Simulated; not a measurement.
Values are calculated unless marked as measured or tabulated.
Coulomb parameter of the 6d shell of neutral bohrium in the model configuration [Rn] 5f14 6d6 7s1, as a second difference U = [E(n + 0.5) + E(n - 0.5) - 2 E(n)] / (0.5)^2 with all orbitals relaxed. "Bare": the charge of the atom changes with n. "Screened": the 7s shell takes up the change at fixed total charge, which measures U(6d,6d) + U(7s,7s) - 2 U(6d,7s). Code: a radial shooting solver on a logarithmic mesh with Libxc functionals. Model: Dirac Kohn-Sham, PBE, spin-unpolarised, spherical densities, finite nucleus; open shells are shared between the two j in proportion to 2j + 1; Fermi nuclear charge, rms radius 5.97 fm (estimated from 0.836 A^(1/3) + 0.57 fm).

\begin{tabular}{lrr}
case & configuration & E - E(n) (eV) \\ \hline
start & [Rn] 5f14 6d6 7s1 & 0.000 \\
bare +0.5 & [Rn] 5f14 6d6.5 7s1 & -1.085 \\
bare -0.5 & [Rn] 5f14 6d5.5 7s1 & 2.883 \\
screened +0.5 & [Rn] 5f14 6d6.5 7s0.5 & 1.564 \\
screened -0.5 & [Rn] 5f14 6d5.5 7s1.5 & -1.503 \\
\end{tabular}

U(bare) = 7.190 eV, U(screened by 7s) = 0.244 eV. The step up makes a negative ion, whose loosely bound charge lowers the bare value.

Cost: 5 timed runs behind this needed 0.23 to 0.7 s of wall time each (median 0.24 s), on one thread (processor not recorded).
